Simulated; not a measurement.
Results at the PBE0-D4/def2-TZVP geometry: size of the dipole moment (PBE/def2-TZVPP) 1.69 D; HOMO–LUMO gap (B3LYP/def2-TZVPP) 7.17 eV; HOMO–LUMO gap (PBE/def2-TZVPP) 5.62 eV.

Each molecule was computed in one conformer, which needn't be the lowest.

Problem. Which molecule gave them?
A. `FBBF`
B. `S[SiH2][CH2][GeH3]`
C. `COB[SiH2][SiH3]`
D. `[CH3][GeH]([SiH3])[SH]`

Solution. B. The others give `[CH3][GeH]([SiH3])[SH]`: 1.32, 6.30, 4.72; `COB[SiH2][SiH3]`: 2.38, 6.01, 4.32; `FBBF`: 0.65, 6.18, 4.09.

B3LYP here is the variant with VWN-RPA as its local correlation; programs differ in this.

Wall times of runs on species here: PBE0-D4/def2-TZVP vibrational analysis (2 runs), 20 s to 2.8 min each. They ran on 2 to 4 threads of Arm Neoverse V2 or Intel Xeon Platinum 8581C. Shared hosts; development build.
